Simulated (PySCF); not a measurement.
Molecule: SMILES FC1C[Se]C1, C₃H₅FSe.

Geometry (Å), atoms numbered from 1 in this order:
```xyz
10

F     0.028   -1.462   -1.294
C     0.016   -0.208   -0.745
C     1.174    0.076    0.201
Se    0.000    1.276    1.244
C    -1.149    0.055    0.197
H     0.011    0.530   -1.564
H     2.076    0.530   -0.227
H     1.431   -0.810    0.800
H    -1.393   -0.835    0.795
H    -2.058    0.494   -0.235
```

Geometry PBE0-D3(BJ)/def2-SVP throughout; GIAO in PySCF, gas phase, one conformer, non-relativistic; equivalent atoms averaged; functional PBE0.

Task: How do the shifts δ (against CFCl3, TMS, Me2Se at the same level) depend on the basis set? (ppm; last column core-seconds on shared hosts with different chips, so compare them loosely)

Result: 
```csv
basis set,functions,F1,C2,C3/C5,Se4,H6,H8/H9,H7/H10,core-s
STO-3G,43,-91.1,65.3,30.3,146.9,3.11,1.85,1.28,3.2
pcSseg-0,71,-154.6,84.6,36.7,103.8,5.14,3.24,2.47,5.6
6-31G,73,-141.8,79.2,34.4,38.0,5.25,3.50,2.82,6.2
6-31G*,98,-127.8,78.2,35.6,-7.5,5.35,3.37,2.89,8
cc-pVDZ,108,-121.7,79.8,37.5,-21.8,4.99,3.13,2.72,9.2
def2-SVP,113,-121.2,77.9,34.5,-15.4,4.86,3.08,2.55,8.9
pcSseg-1,134,-132.5,82.7,38.2,-8.9,5.12,3.40,2.90,11
aug-cc-pVDZ,173,-131.6,79.3,36.9,-74.0,5.32,3.36,3.00,20
def2-TZVP,202,-134.9,83.8,37.7,-31.9,5.19,3.26,2.89,22
cc-pVTZ,233,-130.5,82.9,37.4,-21.9,5.22,3.28,2.90,31
pcSseg-2,277,-136.8,85.8,38.5,-36.2,5.26,3.33,2.92,33
```

Task: Which nucleus moves most, in ppm?

Result: Se4 (selenium bonded to 2 C, in a 4-membered ring): from -74.0 ppm with aug-cc-pVDZ to 146.9 ppm with STO-3G. The smallest spread is 1.65 ppm, at H8/H9. Proton shifts span only some 12 ppm, so a few tenths of a ppm matter as much there as several ppm in carbon.

Task: Taking the largest basis, pcSseg-2 (277 functions), as the yardstick, rank the others by their worst heavy-atom deviation.

Result: def2-TZVP 4.3 ppm (202 functions), cc-pVTZ 14.2 ppm (233 functions), cc-pVDZ 15.2 ppm (108 functions), def2-SVP 20.8 ppm (113 functions), pcSseg-1 27.3 ppm (134 functions), 6-31G* 28.7 ppm (98 functions), aug-cc-pVDZ 37.8 ppm (173 functions), 6-31G 74.2 ppm (73 functions), pcSseg-0 140.0 ppm (71 functions), STO-3G 183.1 ppm (43 functions).

Relativistic effects, spin–orbit coupling among them, are left out; they matter for Se and for the light atoms bonded to it.

A small basis that lands close on one nucleus may do so by chance; judge by the trend and by all nuclei.
